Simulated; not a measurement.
The neptunium ion Np79+, 14 electrons, occupied as [Ne] 3s2 3p2. All-electron calculation, Dirac Kohn-Sham, PBE, spin-unpolarised, spherical densities, finite nucleus; open shells fill j = l - 1/2 first; Fermi nuclear charge, rms radius 5.7436 fm. Program: a radial shooting solver on a logarithmic mesh with Libxc functionals.

Spin-orbit splittings of the eigenvalues, e(l+1/2) - e(l-1/2), with zeta = 2 splitting/(2l+1) and mean radii in bohr:

shell  occ.  splitting (eV)  zeta (eV)  <r> j=l-1/2  <r> j=l+1/2
2p        6            4133       2755      0.04443      0.05447
3p        2            1128      752.0       0.1257       0.1407
3d        0           246.8      98.74       0.1194       0.1239

The run behind this took 0.06 s of wall time on one thread (processor not recorded).
